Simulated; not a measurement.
Reactions of `CCC(O)(F)F`.

Program: an electronic-structure code. Geometries: PBE0-D4/def2-TZVP. ΔE: electronic, gas phase. CCSD(T)/CBS is the MP2 limit (def2-TZVPP, def2-QZVPP) plus CCSD(T) − MP2 in def2-TZVPP, frozen cores. This one scheme is used for every species. Triplets are unrestricted, without spin–orbit coupling. def2 core potentials past Kr. For W outer-core shells are correlated without core-valence functions, which leaves a few kJ/mol of doubt a bond. One conformer a species, not always the lowest.

Problem. Order these by ΔE at CCSD(T)/CBS, lowest first. (An estimate is asked.)
A. `CCC(O)(F)F` → `F[C]F` + `CCO`
B. `CCC(O)(F)F` → `CCOC(F)F`
C. `CCC(O)(F)F` + `C[SiH](O)O` → `CO[SiH](C)O` + `CC(O)(F)F`
D. `CCC(O)(F)F` + H₂ → `CC(O)(F)F` + CH₄
E. `CCC(O)(F)F` → `[CH2]` (triplet) + `CC(O)(F)F`
F. `CCC(O)(F)F` + `[NH]=[W](=[NH])([OH])[Cl]` → `C[O][W](=[NH])(=[NH])[Cl]` + `CC(O)(F)F`
G. `CCC(O)(F)F` + H₂O → `CCC(O)(O)F` + H–F
H. `CCC(O)(F)F` + `[OH][AlH2]` → `CC[O][AlH2]` + `OC(F)F`

Solution. D (-67.4 kJ/mol), G (+9.5 kJ/mol), F (+46.9 kJ/mol), C (+58.6 kJ/mol), B (+69.4 kJ/mol), H (+78.0 kJ/mol), A (+331.7 kJ/mol), E (+435.8 kJ/mol).

Largest T1 diagnostic: 0.020, for `[NH]=[W](=[NH])([OH])[Cl]`.

Wall times of runs on species here: PBE0-D4/def2-TZVP vibrational analysis (14 runs), 0.15 s to 3.3 min each. They ran on 2 to 4 threads of various AMD EPYC and Arm Neoverse processors (where recorded). Some shared hosts; development build.
